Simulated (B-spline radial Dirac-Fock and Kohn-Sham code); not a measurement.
# Auger parameter of protactinium: the L3 level and its strongest L3-MM line

Level of theory: relaxed Dirac-Fock hole states (ΔSCF) with Breit and QED corrections and a finite nucleus; a radial atomic solver. The modified Auger parameter α′ is the binding energy plus the kinetic energy of the Auger electron; it does not depend on the energy zero. For free ions it tends to fall with charge, since less charge screens the final holes.

```csv
species,configuration,binding 2p3/2 (eV),Auger line,kinetic (eV),α′ (eV)
Pa,[Rn] 5f2 6d1 7s2,16735.4,M4M5 J=4,9566.4,26301.7
Pa,[Rn] 5f4 6d1,16726.0,M4M5 J=4,9581.7,26307.7
Pa,[Rn] 5f2 6d3,16732.8,M4M5 J=4,9570.2,26303.0
Pa,[Rn] 5f2 6d2 7s1,16733.9,M4M5 J=4,9568.3,26302.3
Pa,[Rn] 5f3 6d1 7s1,16729.6,M4M5 J=4,9574.5,26304.2
Pa⁺,[Rn] 5f2 7s2,16743.7,M4M5 J=4,9556.4,26300.1
Pa⁺,[Rn] 6d2 7s2,16754.7,M4M5 J=4,9542.2,26296.9
Pa²⁺,[Rn] 5f2 6d1,16749.3,M4M5 J=4,9550.2,26299.5
Pa²⁺ (Watson 1.8 Å),[Rn] 5f2 6d1,16734.4,M4M5 J=4,9565.9,26300.3
Pa³⁺,[Rn] 5f2,16759.5,M4M5 J=4,9538.7,26298.3
Pa³⁺ (Watson 2 Å),[Rn] 5f2,16738.0,M4M5 J=4,9560.3,26298.3
Pa³⁺ (Watson 3 Å),[Rn] 5f2,16745.1,M4M5 J=4,9553.1,26298.3
Pa⁴⁺,[Rn] 5f1,16776.5,M4M5 J=4,9519.1,26295.6
Pa⁵⁺,[Xe] 4f14 5d10 6s2 6p6,16795.1,M4M5 J=4,9497.9,26293.0
Pa⁵⁺ (Watson 1.8 Å),[Xe] 4f14 5d10 6s2 6p6,16755.2,M4M5 J=4,9537.9,26293.1
Pa⁵⁺ (Watson 3 Å),[Xe] 4f14 5d10 6s2 6p6,16771.1,M4M5 J=4,9521.9,26293.0
Pa⁶⁺,[Xe] 4f14 5d10 6s2 6p5,16811.3,M4M5 J=4,9481.1,26292.4
Pa⁷⁺,[Xe] 4f14 5d10 6s2 6p4,16828.2,M4M5 J=4,9463.7,26291.8
Pa⁸⁺,[Xe] 4f14 5d10 6s2 6p3,16845.7,M4M5 J=4,9445.7,26291.3
```

Values without a named source are computed, but for edge energies of neutral atoms, which are taken from tables.

Of two of the runs behind this, the shorter took 85 s of wall time and the longer 86 s, on one thread of Arm Neoverse N1 or Intel Xeon Platinum 8488C (Sapphire Rapids). The hosts were shared with other jobs, which can slow a run.
